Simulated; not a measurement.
Reaction (redistribution): `SB(Cl)Br` + `[CH3][Mg][OH]` → `CB(Cl)Br` + `[OH][Mg][SH]`

Computed with an electronic-structure code on PBE0-D4/def2-TZVP structures; ΔE is electronic, products minus reactants. CCSD(T)/CBS is the MP2 limit (def2-TZVPP, def2-QZVPP) plus CCSD(T) − MP2 in def2-TZVPP, frozen cores. DFT in def2-TZVPP. For Br, Mg outer-core shells are correlated without core-valence functions, which leaves a few kJ/mol of doubt a bond. Scalar relativity is left out up to krypton. One conformer a species, not always the lowest.

```csv
level,ΔE (kcal/mol)
PBE0,-20.3
CCSD/CBS(def2),-21.1
```

What does CCSD(T)/CBS give? (Best estimate.)

The program gave: -19.9 kcal/mol. The listed levels differ from it by -0.4, -1.2 kcal/mol.

Largest T1 diagnostic among the species: 0.011.

From r2SCAN to r2SCAN0 (25 % exact exchange), in def2-TZVPP and without D4, ΔE moves by −1.2 kcal/mol. Leaving LDA and LC-ωPBE aside and taking each functional with its dispersion term where it has one, the values, not all of them listed here, spread over 4.6 kcal/mol, from BHLYP-D4 to revPBE-D4.

CCSD(T)/CBS has its own doubt, a few kJ/mol and more with outer-core shells, so smaller differences from it don't rank the levels.

Wall times of runs on species here (5 to 7 atoms): revPBE-D4/def2-TZVPP single point (4 runs), 0.55 to 3.1 s each; PBE0-D4/def2-TZVP vibrational analysis (4 runs), 21 s to 3.1 min each. They ran on 2 to 4 threads of Arm Neoverse V2 (where recorded). Some hosts were shared with other jobs. The program was a development build.
